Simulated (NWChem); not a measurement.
```csv
,SMILES,formula,geometry optimised at
A,[Bi]([F])([CH3])[CH3],C2H6BiF,PBE0/def2-SVP
B,CB(C)F,C2H6BF,PBE0/def2-SVP
C,[F][Zr]([SH])([SH])[F],ZrH2S2F2,PBE0/def2-SVP
D,[Al]([CH3])([CH3])[F],C2H6AlF,PBE0/def2-SVP
```

### Question
Rank by lowest singlet excitation energy, lowest first, as NWChem gives it at PBE0/def2-SVPD, TDA; def2 core potentials past Kr. Flexible species stand in one conformer each, which need not be the lowest.

### Answer
C (4.20 eV), A (4.76 eV), D (6.13 eV), B (6.82 eV)
